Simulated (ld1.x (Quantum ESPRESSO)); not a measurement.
## Building the ultrasoft potential for francium (Fr) (PBE, scalar-relativistic).

The input file (ld1.x (Quantum ESPRESSO) 7.5):

```
&input
   title='Fr', zed=87., rel=1, dft='PBE', iswitch=3,
   config='[Rn] 6d-2 7s1 7p0',
   nld=3, rlderiv=4.60, eminld=-2.0, emaxld=5.0, deld=0.02
 /
 &inputp
   pseudotype=3, tm=.true., lloc=-1, rcloc=3.20,
   nlcc=.false.,
   which_augfun='PSQ', rmatch_augfun=2.30,
   file_pseudopw='Fr.UPF', file_wfcaegen='ae.wfc', file_wfcncgen='nc.wfc', file_beta='beta', file_chi='chi', file_wfcusgen='us.wfc'
 /
5
7S  1  0   1.00   0.00  2.90  3.60  0.0
7S  1  0   0.00   0.55  2.90  3.60  0.0
7P  2  1   0.00   0.00  3.50  4.25  0.0
7P  2  1   0.00   1.10  3.50  4.25  0.0
6D  3  2  -2.00   0.35  3.05  4.20  0.0
 &test
   configts(1)='7s1 7p0'
 /
```

Command:

```bash
ld1.x < Fr.in > Fr.out
```

Output (shortened: banner, matrices, multipoles, cross overlaps and the repeated all-electron block are left out):

```
[... start of the log left out ...]
     s(7S/7S) =  1.000000  <r> =   5.5138  <r2> =   34.7146  r(max) =   4.5795
     s(7P/7P) =  1.000000  <r> =   8.5605  <r2> =   84.0923  r(max) =   7.0048

     ------------------------ End of All-electron run ------------------------

     --------------------- Generating US pseudopotential ---------------------

      Generating local potential from pseudized AE potential:
      Matching radius rcloc =   3.2000

      Local pseudo, rcloc= 3.187 Estimated cut-off energy=     2.48 Ry
      Wfc-us  7S rcutus= 3.611  Estimated cut-off energy=     9.13 Ry
      Wfc-us  7S rcutus= 3.611  Estimated cut-off energy=     3.92 Ry
      Wfc-us  7P rcutus= 4.302  Estimated cut-off energy=     8.90 Ry
      Wfc-us  7P rcutus= 4.302  Estimated cut-off energy=     5.11 Ry
      Wfc-us  6D rcutus= 4.196  Estimated cut-off energy=     7.62 Ry

     Q pseudized with Bessel functions
     Expected ecutrho=      74.9532 due to l1=  0   l2=  1

       Warning: n=1, l=0 expected 0 nodes, found 1
       Setting wfc to zero for this iteration
       (This warning will only be printed once per wavefunction)

       Zero norm: self consistency problem; state:  1 (l=  0, j=0.0)

     ------------------- End of pseudopotential generation -------------------

     Computing logarithmic derivative in   4.60831

 %%%%%%%%%%%%%%%%%%%%%%%%%%%%%%%%%%%%%%%%%%%%%%%%%%%%%%%%%%%%%%%%%%%%%%%%%%%%%%
     Error in routine chargeps (1):
     negative rho
 %%%%%%%%%%%%%%%%%%%%%%%%%%%%%%%%%%%%%%%%%%%%%%%%%%%%%%%%%%%%%%%%%%%%%%%%%%%%%%

     stopping ...
```

The run stopped because the pseudo-density turned negative during the self-consistent test, most likely because a state had been found with a wrong node count and its wave set to zero before.

The run took about 0.51 s on one core of a shared server CPU.
